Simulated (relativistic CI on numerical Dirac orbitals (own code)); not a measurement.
## Energy levels of Hs⁵³⁺

Computed by Dirac-Coulomb-Breit CI, separate exchange-only KLI orbitals for each configuration, model QED, unscaled Slater integrals (own radial code, finite nucleus).

CI space (outside the closed core [Ar] 3d10): 4s2 4p6 4d10 4f9, 4s2 4p6 4d9 4f10, 4s2 4p5 4d10 4f10, 4s2 4p6 4d10 4f7 5s2, 4s 4p6 4d10 4f10, 4p6 4d10 4f11, 4p6 4d10 4f10 5s, 4p6 4d10 4f9 5s2. Levels of other configurations are missing.

The lowest level is 4s2 4p6 4d10 4f9 4I°_15/2, with 39 % of that term; Hund's rules for 4s2 4p6 4d10 4f9 give 6H° with J = 15/2, of which the calculation keeps J, while another term leads.

```csv
No.,Configuration,Term,J,E (cm⁻¹),%,Next component (%),Landé g
1,4s2 4p6 4d10 4f9,4I°,15/2,0,39,28 6H°,1.175
2,4s2 4p6 4d10 4f9,4F°,9/2,41247,34,24 2G°,1.184
3,4s2 4p6 4d10 4f9,4G°,11/2,58187,39,23 2H°,1.188
4,4s2 4p6 4d10 4f9,2P°,3/2,75973,28,24 4D°,1.164
5,4s2 4p6 4d10 4f9,2D°,5/2,129702,29,23 2F°,1.136
6,4s2 4p6 4d10 4f9,2F°,7/2,155428,31,22 4D°,1.167
7,4s2 4p6 4d10 4f9,6H°,13/2,237482,52,32 4I°,1.178
8,4s2 4p6 4d10 4f9,6H°,15/2,247243,41,22 2L°,1.116
9,4s2 4p6 4d10 4f9,6F°,11/2,266821,39,30 4G°,1.284
10,4s2 4p6 4d10 4f9,4F°,7/2,273039,34,25 4G°,1.114
11,4s2 4p6 4d10 4f9,6F°,9/2,277639,26,24 4G°,1.148
12,4s2 4p6 4d10 4f9,4K°,17/2,282444,46,24 4L°,1.099
13,4s2 4p6 4d10 4f9,4M°,21/2,287637,52,39 2N°,1.081
14,4s2 4p6 4d10 4f9,4L°,19/2,291155,48,29 2M°,1.089
15,4s2 4p6 4d10 4f9,4D°,1/2,295867,53,21 6F°,0.281
16,4s2 4p6 4d10 4f9,4D°,5/2,302809,43,24 6F°,1.297
17,4s2 4p6 4d10 4f9,4H°,13/2,319540,33,24 2I°,1.083
18,4s2 4p6 4d10 4f9,2I°,11/2,324964,25,23 4G°,1.073
19,4s2 4p6 4d10 4f9,2H°,9/2,328320,26,21 4F°,1.059
20,4s2 4p6 4d10 4f9,4G°,5/2,336988,26,19 6P°,1.061
21,4s2 4p6 4d10 4f9,2K°,15/2,340262,43,21 4I°,1.054
22,4s2 4p6 4d10 4f9,4P°,3/2,342005,31,22 4F°,1.326
23,4s2 4p6 4d10 4f9,2H°,9/2,350725,38,31 2G°,0.988
24,4s2 4p6 4d10 4f9,2F°,7/2,352306,32,16 4D°,1.205
25,4s2 4p6 4d10 4f9,2D°,3/2,360369,38,26 4F°,0.904
26,4s2 4p6 4d10 4f9,2F°,5/2,361144,34,22 2D°,0.966
27,4s2 4p6 4d10 4f9,4G°,7/2,369248,27,15 2F°,1.136
28,4s2 4p6 4d10 4f9,2H°,11/2,372692,36,18 4I°,1.077
29,4s2 4p6 4d10 4f9,2I°,13/2,379677,42,17 2K°,1.051
30,4s2 4p6 4d10 4f9,2L°,17/2,409582,44,23 4K°,1.058
```

Energies count from the lowest computed level; ° marks odd parity.

The mean weight of the leading LS term, summed over parents, in these 30 levels is 37 %, and that of the leading jj configuration (from the same eigenvectors) 96 %, so jj coupling describes them better and the LS labels are nominal.

At this charge energies of transitions that change n are usually good to better than 1 %, and those within a shell (Δn = 0) to a few per cent.

LS names give the leading component of a level, which can be under half, so a name can repeat, a term be missing and a line seem to break the LS rules.

Timing: the run behind this took 1 s of wall time on one thread (processor not recorded).
